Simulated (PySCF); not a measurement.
Ligands exchanged one at a time, Al N(CH3)2-I. All species are isolated molecules in the gas phase. One relaxed conformer stands for each flexible species; it need not be the lowest. Strings in code marks are SMILES.

Computed with M06-2X/def2-TZVP // B3LYP-D3(BJ)/def2-SVP in PySCF. Excitations are Tamm–Dancoff values on a coarser integration grid. The basis has no diffuse functions, so Rydberg states are missing or too high.

```json
[
 {"species": "0 of 3 N(CH3)2 replaced by I", "brightest of the four lowest singlets (TDA) (eV)": "5.99", "S1 excitation (TDA) (eV)": "5.17", "HOMO–LUMO gap (eV)": "8.04", "S1–T1 gap (TDA) (eV)": "(withheld)"},
 {"species": "1 of 3 N(CH3)2 replaced by I (`C[N]([Al]([N](C)C)[I])C` (C–N–Al–I torsion -20°, I–Al–N–C torsion -20°))", "brightest of the four lowest singlets (TDA) (eV)": "5.62", "S1 excitation (TDA) (eV)": "4.93", "HOMO–LUMO gap (eV)": "7.87", "S1–T1 gap (TDA) (eV)": "0.29"},
 {"species": "2 of 3 N(CH3)2 replaced by I (`[N](C)(C)[Al]([I])[I]` (C–N–Al–I torsion 0°))", "brightest of the four lowest singlets (TDA) (eV)": "5.51", "S1 excitation (TDA) (eV)": "4.82", "HOMO–LUMO gap (eV)": "7.57", "S1–T1 gap (TDA) (eV)": "(withheld)"},
 {"species": "3 of 3 N(CH3)2 replaced by I (`[I][Al]([I])[I]`)", "brightest of the four lowest singlets (TDA) (eV)": "–", "S1 excitation (TDA) (eV)": "(withheld)", "HOMO–LUMO gap (eV)": "7.45", "S1–T1 gap (TDA) (eV)": "0.26"}
]
```

### Question
Complete the blanks.

### Answer

- 0 of 3 N(CH3)2 replaced by I, S1–T1 gap (TDA) (eV): 0.28
- 2 of 3 N(CH3)2 replaced by I (`[N](C)(C)[Al]([I])[I]` (C–N–Al–I torsion 0°)), S1–T1 gap (TDA) (eV): 0.36
- 3 of 3 N(CH3)2 replaced by I (`[I][Al]([I])[I]`), S1 excitation (TDA) (eV): 4.79
